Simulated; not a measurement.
The numbers below are computed, except where a source is named.
All-electron atom: Bh3+ in [Rn] 5f14 6d4.

Level of theory: Dirac Kohn-Sham, PBE, spin-unpolarised, spherical densities, point nucleus; open shells are shared between the two j in proportion to 2j + 1; speed of light set to 205.554 atomic units (1.5 times the physical value, a model run) (a radial shooting solver on a logarithmic mesh with Libxc functionals).

Energy parts (eV):
part                       energy
total                 -1048518.94
kinetic                1161290.93
electron-nucleus      -2587597.36
Hartree                 393695.92
exchange-correlation    -15908.43

Orbitals (lengths in bohr, moments of r in powers of bohr; r(max) is where P^2 peaks):
| orbital | occ. | eigenvalue (eV) | r(max) | <r^4> |
|---|---|---|---|---|
| 1s1/2 | 2 | -148676.3 | 0.008017 | 1.341e-07 |
| 2s1/2 | 2 | -27691.72 | 0.04537 | 0.00001891 |
| 2p1/2 | 2 | -26886.97 | 0.03364 | 0.00001113 |
| 2p3/2 | 4 | -24139.51 | 0.03791 | 0.00001565 |
| 3s1/2 | 2 | -7357.852 | 0.1244 | 0.0006132 |
| 3p1/2 | 2 | -6967.170 | 0.1154 | 0.0005172 |
| 3p3/2 | 4 | -6318.369 | 0.1237 | 0.0006611 |
| 3d3/2 | 4 | -5647.596 | 0.09497 | 0.0004057 |
| 3d5/2 | 6 | -5490.720 | 0.09733 | 0.0004387 |
| 4s1/2 | 2 | -2044.173 | 0.2693 | 0.01099 |
| 4p1/2 | 2 | -1856.614 | 0.2647 | 0.01089 |
| 4p3/2 | 4 | -1675.938 | 0.2799 | 0.01349 |
| 4d3/2 | 4 | -1350.746 | 0.2659 | 0.01299 |
| 4d5/2 | 6 | -1309.931 | 0.2705 | 0.01386 |
| 4f5/2 | 6 | -865.3912 | 0.2230 | 0.01171 |
| 4f7/2 | 8 | -852.7623 | 0.2249 | 0.01208 |
| 5s1/2 | 2 | -504.2402 | 0.5353 | 0.1651 |
| 5p1/2 | 2 | -424.1739 | 0.5444 | 0.1876 |
| 5p3/2 | 4 | -375.0109 | 0.5740 | 0.2341 |
| 5d3/2 | 4 | -242.6292 | 0.5977 | 0.3271 |
| 5d5/2 | 6 | -232.9977 | 0.6075 | 0.3513 |
| 6s1/2 | 2 | -99.0973 | 1.104 | 3.622 |
| 6p1/2 | 2 | -74.0631 | 1.183 | 5.366 |
| 5f5/2 | 6 | -73.9012 | 0.6697 | 0.9818 |
| 5f7/2 | 8 | -71.9308 | 0.6756 | 1.030 |
| 6p3/2 | 4 | -65.5302 | 1.261 | 7.083 |
| 6d3/2 | 1.6 | -32.1587 | 1.560 | 24.02 |
| 6d5/2 | 2.4 | -31.1894 | 1.595 | 26.34 |

The highest occupied level is 6d5/2 at -31.189 eV. The density falls to 0.001 e/bohr^3 at r = 3.62 bohr.

Time and hardware: the calculation behind this took 0.3 s of wall time on one thread (processor not recorded).
